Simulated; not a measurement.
Values are calculated unless marked as measured or tabulated.
All-electron atom: Cl in [Ne] 3s2 3p5. Code: a radial shooting solver on a logarithmic mesh with Libxc functionals. Model: non-relativistic Kohn-Sham, PBE, spin-unpolarised, spherical densities, point nucleus.

Local quantities along the radius. ELF = 1/(1 + alpha^2) is the electron localisation function; alpha = (tau - tau_W)/tau_unif compares the Pauli kinetic energy density with that of the uniform gas; 4 pi r^2 rho is in e/bohr; r v_xc is r times the local exchange-correlation potential (hartree bohr).

r (bohr)    ELF    alpha  4 pi r^2 rho    r v_xc
0.004262  1.000  0.01107        0.6366  -0.09315
0.005418  1.000  0.01167        0.9891   -0.1085
0.006943  1.000  0.01252         1.542   -0.1281
0.008826  1.000  0.01365         2.338   -0.1513
0.01131   1.000  0.01530         3.528   -0.1804
0.01449   1.000  0.01774         5.200   -0.2152
0.01843   1.000  0.02129         7.355   -0.2545
0.02361   0.999  0.02711         10.13   -0.3006
0.03002   0.999  0.03658         13.20   -0.3493
0.03846   0.997  0.05432         16.33   -0.4012
0.0489    0.992  0.08828         18.67   -0.4487
0.06266   0.973   0.1653         19.59   -0.4888
0.07966   0.894   0.3440         18.62   -0.5131
0.1021    0.617   0.7872         16.14   -0.5223
0.1298    0.302    1.521         13.84   -0.5199
0.1663    0.247    1.747         13.47   -0.5330
0.2114    0.453    1.099         15.66   -0.6489
0.2709    0.736   0.5983         18.64   -0.7812
0.3471    0.850   0.4196         19.00   -0.8600
0.4413    0.847   0.4256         15.24   -0.8573
0.5655    0.625   0.7752         9.143   -0.7648
0.7189    0.150    2.381         4.792   -0.6527
0.9212    0.146    2.415         3.692   -0.6247
1.171     0.658   0.7209         4.387   -0.8262
1.501     0.861   0.4026         4.449   -0.9225
1.908     0.842   0.4328         3.258   -0.8990
2.445     0.714   0.6332         1.684   -0.7738
3.108     0.441    1.125        0.6465   -0.6063
3.983     0.142    2.462        0.1716   -0.4822
5.063     0.023    6.499       0.03236   -0.3684
6.488     0.002    24.42      0.003422   -0.2095

On this mesh the ELF has minima near r = 0.15, 0.81 bohr, which separate the shells, and maxima near 0.39 (0.86), 1.7 (0.86).

The run behind this needed 0.05 s of wall time on one thread of Arm Neoverse V2. The host was shared with other jobs, which can slow a run.
